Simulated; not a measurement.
Reactions of Cl2FGeH3OSi, SMILES `F[Si](Cl)(Cl)[O][GeH3]`.

Calculated with an electronic-structure code (gas phase, PBE0-D4/def2-TZVP geometries, no zero-point term in ΔE). CBS: MP2 limit from def2 TZ/QZ plus the TZ coupled-cluster correction, frozen cores. This one scheme is used for every species. DFT in def2-TZVPP. B3LYP here is the variant with VWN-RPA as its local correlation; programs differ in this. For Ge outer-core shells are correlated without core-valence functions, which leaves a few kJ/mol of doubt a bond. Scalar relativity is left out up to krypton. Each species was taken in one conformer, which may not be the lowest.

```csv
reaction,r2SCAN-D4 (eV),HF/CBS(def2) (eV),CCSD/CBS(def2) (eV),B3LYP-D4 (eV),CCSD(T)/CBS(def2) (eV)
`F[Si](Cl)(Cl)[O][GeH3]` + `C=CCCS` → `Cl[SiH](Cl)[O][GeH3]` + `C=CCC(F)S`,2.21,2.30,2.30,2.18,2.28
`F[Si](Cl)(Cl)[O][GeH3]` + `CCC#CF` → `FC#C[CH2][GeH3]` + `CO[Si](F)(Cl)Cl`,1.12,1.31,1.17,1.12,1.16
`F[Si](Cl)(Cl)[O][GeH3]` + `N[SiH2]F` → `F[SiH2]N[Si](F)(Cl)Cl` + `[OH][GeH3]`,0.66,0.80,0.69,0.67,0.67
`F[Si](Cl)(Cl)[O][GeH3]` + H₂ → `Cl[SiH](Cl)[O][GeH3]` + H–F,1.39,1.33,1.27,1.32,1.28
`F[Si](Cl)(Cl)[O][GeH3]` + `O[SiH2]O` → `O[SiH2]O[Si](F)(Cl)Cl` + `[OH][GeH3]`,0.07,0.06,0.08,0.06,0.08
```

Largest T1 diagnostic: 0.012, for `FC#C[CH2][GeH3]`.

Wall-clock times of runs on species here: PBE0-D4/def2-TZVP vibrational analysis (10 runs), 0.15 s to 3.1 min each. They ran on 2 to 4 threads of various AMD EPYC, Arm Neoverse and Intel Xeon processors (where recorded), plus one NVIDIA H100 GPU for 2 of the runs. Some shared hosts and GPUs; development build.
